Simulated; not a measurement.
Which is lower?

The two ends of one reaction step of CH10AsNSi, closed shell (PBE0-D4/def2-TZVP).

A:

Si1  (-0.349, -0.870, 0.994)
N2  (0.811, 0.294, 1.524)
H3  (-0.740, -1.876, 2.031)
H4  (0.297, -1.624, -0.116)
C5  (-1.888, 0.012, 0.425)
H6  (1.379, 1.052, -1.215)
As7  (0.946, 0.540, -2.579)
H8  (0.547, 0.969, 2.225)
H9  (1.766, 0.003, 1.665)
H10  (-1.667, 0.690, -0.402)
H11  (-2.638, -0.708, 0.089)
H12  (-2.329, 0.593, 1.239)
H13  (1.880, 1.493, -3.313)
H14  (1.986, -0.568, -2.567)
(Å)

B:

```tsv
atom	x (Å)	y (Å)	z (Å)
Si1	-0.5238	-1.2389	-0.4589
N2	1.1277	1.4653	1.3528
H3	0.3841	-1.6111	0.6620
H4	-1.1441	-2.4990	-0.9599
C5	-1.8276	-0.0306	0.1103
H6	1.6791	2.2189	0.9609
As7	0.6649	-0.3392	-2.2999
H8	0.9790	1.6828	2.3308
H9	1.7000	0.6301	1.3192
H10	-2.4925	0.2430	-0.7118
H11	-2.4320	-0.4627	0.9118
H12	-1.3317	0.8663	0.4881
H13	1.5327	0.5454	-1.4180
H14	1.6843	-1.4702	-2.2874
```

Program: an electronic-structure code. Basis: def2-TZVPP. Cores are frozen in the correlated methods. Filled d shells of the heavier atoms are correlated. The def2 sets are not built for correlating such inner shells, so the correlated values are less sure here. B3LYP uses VWN-RPA correlation.

(1) Which structure is lower at CCSD(T), and by how much? (To be estimated.)

T1 diagnostic: at most 0.011.

## Answers

(1) By the calculation: A, by 12.2 kJ/mol (electronic energy, against the other). By their contacts, A is a complex of CH₇NSi ([CH3][SiH2][NH2]) + AsH₃ and B is a complex of CH₇AsSi ([CH3][SiH2][AsH2]) + NH₃.

All methods give the same order:

```json
{"method": "SPW92", "E(B) − E(A) (kJ/mol)": "6.9"}
{"method": "PBE-D4", "E(B) − E(A) (kJ/mol)": "0.7"}
{"method": "BLYP-D4", "E(B) − E(A) (kJ/mol)": "11.6"}
{"method": "r2SCAN-D4", "E(B) − E(A) (kJ/mol)": "9.2"}
{"method": "B97M-V", "E(B) − E(A) (kJ/mol)": "14.7"}
{"method": "PBE0-D4", "E(B) − E(A) (kJ/mol)": "3.8"}
{"method": "B3LYP-D4", "E(B) − E(A) (kJ/mol)": "13.4"}
{"method": "r2SCAN0-D4", "E(B) − E(A) (kJ/mol)": "9.9"}
{"method": "BHLYP-D4", "E(B) − E(A) (kJ/mol)": "17.0"}
{"method": "CAM-B3LYP-D4", "E(B) − E(A) (kJ/mol)": "19.5"}
{"method": "wB97X-V", "E(B) − E(A) (kJ/mol)": "13.6"}
{"method": "wB97M-V", "E(B) − E(A) (kJ/mol)": "14.0"}
{"method": "B2PLYP", "E(B) − E(A) (kJ/mol)": "14.5"}
{"method": "PBE-QIDH", "E(B) − E(A) (kJ/mol)": "8.7"}
{"method": "RPA on PBE", "E(B) − E(A) (kJ/mol)": "14.1"}
{"method": "HF", "E(B) − E(A) (kJ/mol)": "26.4"}
{"method": "MP2", "E(B) − E(A) (kJ/mol)": "11.3"}
{"method": "CCSD", "E(B) − E(A) (kJ/mol)": "14.8"}
{"method": "CCSD(T)", "E(B) − E(A) (kJ/mol)": "12.2"}
```

Labels in which every atom is bracketed show which atoms are joined, not bond orders.

For scale, one of the runs: CCSD(T)/def2-TZVPP, 292 basis functions, launched by `dft run in.yaml --threads 8 --pin off --events-out ev --progress --plain --max-ram 19148MiB`. Hardware: 8 CPU threads of an Arm Neoverse V2, shared host. Wall time 3.3 min; peak host memory 8.8 GiB.
